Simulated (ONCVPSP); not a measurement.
# Cutoff test, actinium, ONCV

Ac, optimised norm-conserving Vanderbilt (ONCV), made with ONCVPSP 4.0.1 (LDA (Perdew-Zunger), non-relativistic). Core [Xe] 4f14 5d10, reference 6s2 6p6 6d1 7s2. Waves: 6s+7s: rc 3.20 bohr, ncon 5, nbas 10, qcut 4.4 1/bohr, 2 projectors; 6p: rc 3.10 bohr, ncon 4, nbas 9, qcut 5.7 1/bohr, 2 projectors, debl 2.9 Ha; 6d: rc 3.25 bohr, ncon 4, nbas 8, qcut 3.4 1/bohr, 2 projectors, debl 0.6 Ha; f scattering state at 0.24 Ha: rc 3.05 bohr, ncon 3, nbas 6, qcut 3.8 1/bohr, 3 projectors, debl 2.4 Ha. Local part: polynomial inside 2.00 bohr (lpopt 3, dvloc0 6 Ha). Core correction: Teter function, fcfact 4.25, rcfact 1.8.

In the f channel the program set the typed energies aside and used -0.208, 2.192, 4.592 Ha.

Q: For each optimised wave give the share of its norm inside rc, the residual kinetic energy above qcut (Ha) and the cutoffs (Ha) for errors of 10, 1, 0.1 and 0.01 mHa per electron.

A:

```json
{"wave": "6s", "norm inside rc": "0.981", "residual KE": "8.5e-07", "10 mHa": "4.5", "1 mHa": "6.3", "0.1 mHa": "7.5", "0.01 mHa": "8.7"}
{"wave": "7s", "norm inside rc": "0.131", "residual KE": "9.2e-07", "10 mHa": "3.3", "1 mHa": "5.8", "0.1 mHa": "7.3", "0.01 mHa": "8.6"}
{"wave": "6p", "norm inside rc": "0.931", "residual KE": "2.0e-09", "10 mHa": "2.9", "1 mHa": "7.3", "0.1 mHa": "9.6", "0.01 mHa": "11.3"}
{"wave": "p projector 2", "norm inside rc": "0.192", "residual KE": "5.1e-08", "10 mHa": "7.7", "1 mHa": "10.8", "0.1 mHa": "12.8", "0.01 mHa": "13.9"}
{"wave": "6d", "norm inside rc": "0.603", "residual KE": "1.1e-05", "10 mHa": "3.0", "1 mHa": "4.1", "0.1 mHa": "5.0", "0.01 mHa": "5.9"}
{"wave": "d projector 2", "norm inside rc": "0.253", "residual KE": "5.9e-05", "10 mHa": "3.4", "1 mHa": "4.7", "0.1 mHa": "5.6", "0.01 mHa": "8.9"}
{"wave": "f projector 1", "norm inside rc": "0.955", "residual KE": "1.5e-02", "10 mHa": "7.9", "1 mHa": "20.5", "0.1 mHa": "42.8", "0.01 mHa": "96.9"}
{"wave": "f projector 2", "norm inside rc": "0.221", "residual KE": "3.6e-01", "10 mHa": "22.9", "1 mHa": "39.6", "0.1 mHa": "84.1", "0.01 mHa": "not reached"}
{"wave": "f projector 3", "norm inside rc": "0.171", "residual KE": "1.5e+00", "10 mHa": "20.6", "1 mHa": "30.0", "0.1 mHa": "40.4", "0.01 mHa": "68.5"}
```

The occupied waves need 7.3 Ha and 9.6 Ha for 1 and 0.1 mHa. The cutoffs count occupied waves only; projector 2 of the f channel, the hardest unoccupied one, needs 40 Ha at the loose tolerance.

The ONCVPSP run behind this took 7 s of wall time on one thread (processor not recorded).
